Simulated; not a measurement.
Basis-set extrapolation for C₂H₈OSSi (`CSC(O)[SiH3]`) (PBE0-D4/def2-TZVP geometry, frozen core). Multiplicity 1, RHF reference.

|  | def2-TZVPP | def2-QZVPP |
| --- | --- | --- |
| HF | -841.781327 | -841.809225 |
| MP2 correlation | -0.897203 | -0.964635 |
| CCSD(T) correlation | -0.993370 | not run |

Energies in hartree. Use E(X) = E(∞) + A·exp(−7.88·√X) for Hartree–Fock and E(X) = E(∞) + B·X^(−2.97) for correlation, with X = 3 and 4, and add CCSD(T) minus MP2 of the smaller set to the MP2 limit.

**Question.** What is the CCSD(T) energy at the basis-set limit?

**Answer.** HF limit: -841.809225 + (-0.027898) × 0.13774 = -841.81307. MP2 limit: -0.964635 + (-0.067432) × 0.74074 = -1.01458. Higher-order term: -0.993370 − (-0.897203) = -0.09617. Total: -842.92382 hartree, 391.5 kJ/mol below CCSD(T)/def2-TZVPP.

Wall-clock times of runs on this molecule (13 atoms): PBE0-D4/def2-TZVPP single point, 3.2 s; CCSD(T)/def2-TZVPP single point, 3.7 min. They ran on 4 threads of Arm Neoverse V2. The hosts were shared, so the times are rough. The program was a development build.
